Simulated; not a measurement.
Reaction (redistribution): `[GaH2][I]` + `BN[SiH](C)C` → `C[SiH](C)[NH][GaH2]` + `BI`

Gas-phase electronic energies from the program, PBE0-D4/def2-TZVP geometries. CCSD(T)/CBS adds triple-zeta CCSD(T) − MP2 to the extrapolated MP2 energy (def2 sets, frozen cores). DFT in def2-TZVPP. HSE06 is defined as in plane-wave codes. def2 core potentials past Kr. For Ga, I outer-core shells are correlated without core-valence functions, which leaves a few kJ/mol of doubt a bond. Scalar relativity is left out up to krypton. Each species was taken in one conformer, which may not be the lowest.

Problem. Is it downhill or uphill in electronic energy at CCSD(T)/CBS, and by how much? (An estimate is asked.)

Solution. Computed: Uphill: ΔE = +33.7 kcal/mol.

Problem. What do these levels give: HSE06-D4, CAM-B3LYP-D4, B2PLYP, PBE-QIDH, BLYP, BHLYP, CAM-B3LYP, HF/def2-SVP, CCSD/def2-SVP, HF/def2-TZVPP, SCS-MP2/def2-TZVPP, SCS-MP2/def2-QZVPP? (Estimate.)

Solution. The calculation gave: HSE06-D4 36.7, CAM-B3LYP-D4 36.8, B2PLYP 35.7, PBE-QIDH 35.9, BLYP 36.4, BHLYP 38.7, CAM-B3LYP 37.5, HF/def2-SVP 41.0, CCSD/def2-SVP 37.4, HF/def2-TZVPP 39.6, SCS-MP2/def2-TZVPP 33.5, SCS-MP2/def2-QZVPP 33.7 kcal/mol.

Largest T1 diagnostic among the species: 0.013.

From r2SCAN to r2SCAN0 (25 % exact exchange), in def2-TZVPP and without D4, ΔE moves by +1.2 kcal/mol. Leaving LDA and LC-ωPBE aside and taking each functional with its dispersion term where it has one, the values, not all of them listed here, spread over 3.6 kcal/mol, from revPBE-D4 to BHLYP-D4. At CCSD(T), def2-SVP lies +3.1 kcal/mol from the extrapolated value and def2-TZVPP −0.4 kcal/mol.

Wall times of runs on species here (4 to 15 atoms): revPBE-D4/def2-TZVPP single point (4 runs), 0.5 to 8 s each on 2 to 4 threads, plus one NVIDIA H100 GPU for one of the runs; PBE0-D4/def2-TZVP vibrational analysis (4 runs), 7.5 s to 4.5 min each on 2 to 4 threads, plus one NVIDIA H100 GPU for one of the runs. They ran on various AMD EPYC and Arm Neoverse processors (where recorded). Some hosts and some GPUs were shared, and the program was a development build.
